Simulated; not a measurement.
Geometry optimisation, DFT PBE-D3(BJ), scalar-relativistic, plane waves, PAW.

input.yaml

```yaml
accuracy: low
crystal:
  lattice:
    - [7.67918, 0.0, 0.0]
    - [3.83959, 6.650365, 0.0]
    - [0.0, 0.0, 20.128765]
  atoms:
    - { symbol: H, position: [0.1666667, 0.1666667, 0.0496801] }
    - { symbol: H, position: [0.6666667, 0.1666667, 0.0496801] }
    - { symbol: H, position: [0.1666667, 0.6666667, 0.0496801] }
    - { symbol: H, position: [0.6666667, 0.6666667, 0.0496801] }
    - { symbol: Si, position: [0.1666667, 0.1666667, 0.1242004] }
    - { symbol: Si, position: [0.6666667, 0.1666667, 0.1242004] }
    - { symbol: Si, position: [0.1666667, 0.6666667, 0.1242004] }
    - { symbol: Si, position: [0.6666667, 0.6666667, 0.1242004] }
    - { symbol: Si, position: [-0.1666667, 0.3333333, 0.1631373] }
    - { symbol: Si, position: [0.3333333, 0.3333333, 0.1631373] }
    - { symbol: Si, position: [-0.1666667, 0.8333333, 0.1631373] }
    - { symbol: Si, position: [0.3333333, 0.8333333, 0.1631373] }
    - { symbol: Si, position: [-0.1666667, 0.3333333, 0.2799482] }
    - { symbol: Si, position: [0.3333333, 0.3333333, 0.2799482] }
    - { symbol: Si, position: [-0.1666667, 0.8333333, 0.2799482] }
    - { symbol: Si, position: [0.3333333, 0.8333333, 0.2799482] }
    - { symbol: Si, position: [0.0, 0.0, 0.3188852] }
    - { symbol: Si, position: [0.5, 0.0, 0.3188852] }
    - { symbol: Si, position: [0.0, 0.5, 0.3188852] }
    - { symbol: Si, position: [0.5, 0.5, 0.3188852] }
    - { symbol: F, position: [0.5, 0.0, 0.4038382] }
    - { symbol: F, position: [0.0, 0.5, 0.4038382] }
    - { symbol: F, position: [0.5, 0.5, 0.4038382] }
    - { symbol: In, position: [-0.0032154, 0.3328594, 0.4823329] }
basis:
  ecutwfc: 420.0
kpoints:
  mp_grid: { grid: [2, 2, 1] }
hamiltonian:
  xc: pbe
  dispersion: d3bj
  pseudopotentials: { kind: paw, paw: { folder: soft_1 } }
scf:
  occupations: { method: fermi_dirac, width: 0.02 }
  lower_state_search: "off"
relax:
  f_tol: 0.08
  max_steps: 25
  adjacent_minimum: "off"
  constraints: [{ sites: [0, 1, 2, 3, 4, 5, 6, 7] }]
output:
  write_density: true
  write_potential: true
  elf: true
  volumetric_format: npy
```

Command:

```bash
$ dft run input.yaml --threads 2 --pin off --max-ram 5120MiB --backend cpu --events-out ev --progress --plain --runs-dir out
```

Question: Where does it end, and by what steps?

Answer: It converged. The force dipped under the threshold on the way, but the program's further checks kept it going. Limits of this set-up: thin slab, slab without dipole correction, low accuracy level. After 13 steps the energy has fallen by 1.557 eV; In24 moved furthest, 1.75 Å. Parted: F22–In24 (2.04 → 2.99 Å). Joined: Si17–In24 (4.16 → 2.90 Å).

```tsv
step	energy less start (eV)	largest force component (eV/Å)	accepted
0	0.0000	1.744	yes
1	-0.7790	0.980	yes
2	-1.0850	0.694	yes
3	-1.2613	0.540	yes
4	-1.3765	0.365	yes
5	-1.4579	0.314	yes
6	-1.5113	0.157	yes
7	-1.5380	0.083	yes
8	-1.5474	0.050	yes
9	-1.5490	0.057	yes
10	-1.5516	0.054	yes
11	-1.5563	0.086	yes
12	-1.5570	0.060	yes
13	-1.5570	0.060	yes
```

```xyz
24
Lattice="7.6792 0.0000 0.0000 3.8396 6.6504 0.0000 0.0000 0.0000 20.1288" Properties=species:S:1:pos:R:3
H 1.920 1.108 1.000
H 5.759 1.108 1.000
H 3.840 4.434 1.000
H 7.679 4.434 1.000
Si 1.920 1.108 2.500
Si 5.759 1.108 2.500
Si 3.840 4.434 2.500
Si 7.679 4.434 2.500
Si -0.002 2.218 3.245
Si 3.841 2.217 3.243
Si 1.918 5.540 3.299
Si 5.760 5.540 3.239
Si -0.007 2.147 5.579
Si 3.846 2.216 5.590
Si 1.973 5.568 5.677
Si 5.694 5.567 5.571
Si 0.022 0.010 6.589
Si 3.809 -0.020 6.300
Si 1.896 3.303 6.306
Si 5.781 3.337 6.303
F 3.658 0.027 7.962
F 1.866 3.160 7.966
F 5.793 3.359 7.954
In 1.146 0.542 9.210
```

Whether the end is a true minimum wasn't checked by a vibrational analysis.

Time of the run: 2.4 min on 2 threads of Arm Neoverse V1, on a shared host, peak memory 1.4 GiB.
